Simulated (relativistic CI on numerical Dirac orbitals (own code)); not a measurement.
## What each ingredient does to the levels of Am⁸⁶⁺

Base calculation: Dirac-Coulomb-Breit CI, KLI orbitals optimised for each configuration, a model potential for QED, unscaled Slater integrals.

Configurations in the expansion (outside the closed core 1s2): 2s²2p⁵, 2s2p⁶, 2s²2p⁴3s, 2s²2p⁴3p, 2p⁶3s, 2s²2p⁴3d, 2p⁶3p, 2p⁶3d, 2s2p⁵3s, 2s2p⁵3p, 2s2p⁵3d, 2s²2p⁴4s, 2s²2p⁴4p, 2s²2p⁴4d, 2s²2p⁴4f, 2s²2p³3s², 2s²2p³3s3p, 2s²2p⁴5s, 2s²2p³3s3d, 2s²2p⁴5p, 2s²2p³3p², 2s²2p⁴5d, 2s²2p⁴5f, 2s²2p⁴5g, 2s²2p³3p3d, 2s2p⁵4s, 2s2p⁵4p, 2s2p⁴3s², 2s²2p³3d², 2s2p⁵4d, 2s2p⁵4f, 2s2p⁴3s3p, 2s2p⁴3s3d, 2s2p⁴3p², 2s2p⁴3p3d, 2s2p⁵5s. Levels of other configurations are missing.

Variants: (1) valence Slater integrals scaled by 0.9; (2) Breit term removed; (3) one mean potential for all configurations. Shifts of the energy above 2s²2p⁵ ²P°3/2, in eV, for the lowest level and the first level of each name with at least 55 % of one term (blank where a level changes its place among those of its configuration and J or its character, or is not in the variant):

| Level | Base | Δ(1) | Δ(2) | Δ(3) |
| --- | --- | --- | --- | --- |
| 2s²2p⁵ ²P°3/2 | 0.0 | 0.0 | 0.0 | 0.0 |
| 2s²2p⁵ ²P°1/2 | 4595.3 | +0.3 | +48.6 | -0.2 |
| 2s2p⁶ ²S1/2 | 5320.4 | +0.2 | +3.6 | +0.5 |
| 2s²2p⁴3s ⁴P5/2 | 13862.3 | +1.5 | +38.8 | -2.9 |
| 2s²2p⁴3s ²P3/2 | 13878.3 | 0.0 | +37.4 | -3.0 |
| 2s²2p⁴3s ²S1/2 | 13958.8 | -6.0 | +18.6 | -3.1 |
| 2s²2p⁴3p ²P°1/2 | 14161.0 | -4.5 | +6.6 | -3.0 |
| 2s²2p⁴3p ⁴D°7/2 | 15380.7 | +1.7 | +42.5 | -2.6 |
| 2s²2p⁴3d ²D3/2 | 15675.3 | -5.8 | +23.0 | -3.2 |
| 2s²2p⁴3d ⁴F9/2 | 15861.7 | +2.0 | +51.8 | -3.0 |
| 2s²2p⁴3d ²P1/2 | 15882.5 | +0.4 | +45.8 | -3.0 |
| 2s²2p⁴3s ⁴P3/2 | 18485.3 | +3.3 | +78.9 | -2.0 |
| 2s²2p⁴3s ²P1/2 | 18499.1 | +1.9 | +79.4 | -2.1 |
| 2s²2p⁴3s ²D5/2 | 18502.9 | -0.4 | +97.9 | -2.0 |
| 2s²2p⁴3s ²D3/2 | 18513.5 | -1.1 | +94.8 | -2.0 |
| 2s2p⁵3s ⁴P°5/2 | 19106.7 | +6.1 | +48.0 | -2.1 |
| 2s2p⁵3s ²P°3/2 | 19148.6 | +2.2 | +45.0 | -1.8 |
| 2s2p⁵3s ²P°1/2 | 19243.4 | -6.5 | +38.8 | -2.1 |
| 2s2p⁵3p ²D3/2 | 19445.4 | -6.2 | +28.4 | -2.3 |
| 2s²2p⁴3p ²F°7/2 | 20017.4 | +0.1 | +102.3 | -1.7 |
| 2s²2p⁴4s ⁴P5/2 | 20142.6 | +1.0 | +46.5 | -4.1 |
| 2s²2p⁴4s ²P3/2 | 20148.2 | +0.5 | +46.0 | -4.1 |

At this charge energies of transitions that change n are usually good to better than 1 %, and those within a shell (Δn = 0) to a few per cent.

Ionisation energy from one configuration of each of the two ions, the ground ones as tabulated or assumed: base 27539.2 eV; Breit term removed 27592.5 eV. The NIST ASD value (theoretical) is 27550 ± 240 eV.

LS names give the leading component of a level, which can be under half, so a name can repeat, a term be missing and a line seem to break the LS rules.

Time and hardware: 4 timed runs behind this needed 1.1 to 2.7 s of wall time each, on one thread (processor not recorded).
